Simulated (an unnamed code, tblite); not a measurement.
Cost and result up the ladder for WCp(C6H6) (C₁₁H₁₁W) (23 atoms). Charge 0, multiplicity 2. Geometry: PBE-D4/def2-SVP.

```xyz
23

W    -0.0205   -0.0102    0.0093
C    -2.0460    0.2785    1.1029
C    -1.4072   -0.8911    1.6466
C    -1.2892   -1.8637    0.5923
C    -1.8537   -1.2947   -0.6029
C    -2.3220    0.0288   -0.2872
H    -2.2987    1.1908    1.6568
H    -1.0879   -1.0260    2.6871
H    -0.8637   -2.8700    0.6884
H    -1.9335   -1.7915   -1.5776
H    -2.8218    0.7180   -0.9788
C     0.8624    1.6589   -1.1965
C     1.1534    1.8893    0.1972
C     1.8041    0.8658    0.9762
C     2.1640   -0.3878    0.3630
C     1.8747   -0.6173   -1.0298
C     1.2245    0.4049   -1.8094
H     0.3333    2.4237   -1.7817
H     0.8440    2.8297    0.6741
H     1.9877    1.0239    2.0481
H     2.6199   -1.1840    0.9678
H     2.1098   -1.5895   -1.4854
H     0.9664    0.2138   -2.8605
```

The unnamed code on 4 threads of Intel Xeon on a shared host; xTB runs through tblite. Times are rough, summed over both states, and most runs start from the orbitals of an earlier one. PBE0-D4/def2-TZVP serves as the yardstick here, not as an exact answer. The other state is a triplet.

In the def2 sets W takes a core potential; there is no spin–orbit coupling. The xTB rows come from tblite. The order of the spin states hangs on the level: the singlet lies 0.17 eV below the triplet at PBE-D4/def2-TZVP, but 0.04 eV above it at PBE0-D4/def2-TZVP.

Raw xTB energies of ions are shifted by several eV, and xTB has no spin-polarisation term.

```json
{"level": "PBE0-D4/def2-TZVP", "functions": "447", "vertical IE (eV)": "6.30", "difference from PBE0-D4/def2-TZVP (eV)": "0.00"}
{"level": "r2SCAN-D4/def2-TZVP", "functions": "447", "vertical IE (eV)": "6.25", "difference from PBE0-D4/def2-TZVP (eV)": "-0.05"}
{"level": "PBE-D4/def2-TZVP (with forces)", "functions": "447", "vertical IE (eV)": "6.46", "difference from PBE0-D4/def2-TZVP (eV)": "0.16"}
{"level": "GFN2-xTB", "functions": "64", "vertical IE (eV)": "10.95", "difference from PBE0-D4/def2-TZVP (eV)": "4.66"}
{"level": "GFN1-xTB", "functions": "75", "vertical IE (eV)": "12.57", "difference from PBE0-D4/def2-TZVP (eV)": "6.28"}
```

Problem. Estimate how long each takes.

Solution. PBE-D4/def2-TZVP (with forces) 2.4 min; PBE0-D4/def2-TZVP 7 min; r2SCAN-D4/def2-TZVP 7.8 min. On shared hardware such times vary by a factor of up to 3.
